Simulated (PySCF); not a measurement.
## `BC[C@H](B)C=C`, C4H10B2

Molfile (atoms numbered from 1):
```
C4H10B2
     RDKit          3D

 16 15  0  0  0  0  0  0  0  0999 V2000
    2.0468    1.2549   -0.5309 B   0  0  0  0  0  0  0  0  0  0  0  0
    1.4864    0.0043    0.2308 C   0  0  0  0  0  0  0  0  0  0  0  0
   -0.0060    0.0048    0.5673 C   0  0  2  0  0  0  0  0  0  0  0  0
   -0.7233   -1.3107    1.0437 B   0  0  0  0  0  0  0  0  0  0  0  0
   -0.8801   -0.1243   -0.6471 C   0  0  0  0  0  0  0  0  0  0  0  0
   -2.1611    0.2354   -0.6968 C   0  0  0  0  0  0  0  0  0  0  0  0
    1.3624    2.1660   -0.7954 H   0  0  0  0  0  0  0  0  0  0  0  0
    3.1785    1.2782   -0.8294 H   0  0  0  0  0  0  0  0  0  0  0  0
    1.7265   -0.9071   -0.3273 H   0  0  0  0  0  0  0  0  0  0  0  0
    2.0483   -0.1056    1.1660 H   0  0  0  0  0  0  0  0  0  0  0  0
   -0.2629    0.9038    1.1271 H   0  0  0  0  0  0  0  0  0  0  0  0
   -1.6399   -1.2466    1.7665 H   0  0  0  0  0  0  0  0  0  0  0  0
   -0.3508   -2.3555    0.6686 H   0  0  0  0  0  0  0  0  0  0  0  0
   -0.4239   -0.5941   -1.5093 H   0  0  0  0  0  0  0  0  0  0  0  0
   -2.6478    0.7097    0.1389 H   0  0  0  0  0  0  0  0  0  0  0  0
   -2.7607    0.0957   -1.5815 H   0  0  0  0  0  0  0  0  0  0  0  0
  1  2  1  0
  2  3  1  0
  3  4  1  0
  3  5  1  0
  5  6  2  0
  1  7  1  0
  1  8  1  0
  2  9  1  0
  2 10  1  0
  3 11  1  1
  4 12  1  0
  4 13  1  0
  5 14  1  0
  6 15  1  0
  6 16  1  0
M  END
```

Level of theory: PySCF 2.14.0, GIAO PBE/pcSseg-1 magnetisability, rotational g tensor and spin-rotation constants, non-relativistic, gas phase. Geometry: GFN2-xTB.

(1) How diamagnetic is it, and how anisotropic?

(2) Split it along the inertial axes a, b, c into diamagnetic and paramagnetic parts about the centre of mass, with the quadrupole moment.

(3) And the rotational g tensor?

Answers

(1) Isotropic -855 × 10⁻³⁰ J/T², or -51.5 × 10⁻⁶ cm³/mol; principal values -1045, -791, -730 × 10⁻³⁰ J/T², anisotropy 289 × 10⁻³⁰ J/T² (root of half the summed squared differences of the principal values). The susceptibility is in cgs units.

(2) 
```tsv
axis	χ (10⁻⁶ cm³/mol)	diamagnetic (10⁻⁶ cm³/mol)	paramagnetic (10⁻⁶ cm³/mol)	summed x² of all electrons (Å²)	quadrupole Θ (D Å)
a	-49.4	-301.7	252.3	120.5	-0.93
b	-50.1	-593.4	543.4	51.8	-2.49
c	-55.0	-731.2	676.2	19.3	+3.41
```
Anisotropies 2χaa − χbb − χcc = +6.2 and 2χbb − χaa − χcc = +4.3 × 10⁻⁶ cm³/mol. Θ is traceless in Buckingham's convention.

(3) 
```
axis  rotational constant (GHz)        g  nuclear part  electronic part
   a                     5.9754  -0.0640        0.6443          -0.7083
   b                     2.4597  -0.0245        0.6033          -0.6279
   c                     1.9179  -0.0178        0.5914          -0.6092
```
Asymmetric top; isotopes 11B, 12C, 1H; no vibrational averaging.

Time and hardware: the PySCF run behind this (16 atoms in its input) took 51 s of wall time on one thread of Arm Neoverse N1, with a peak memory of 0.53 GiB. The host was shared with other jobs.
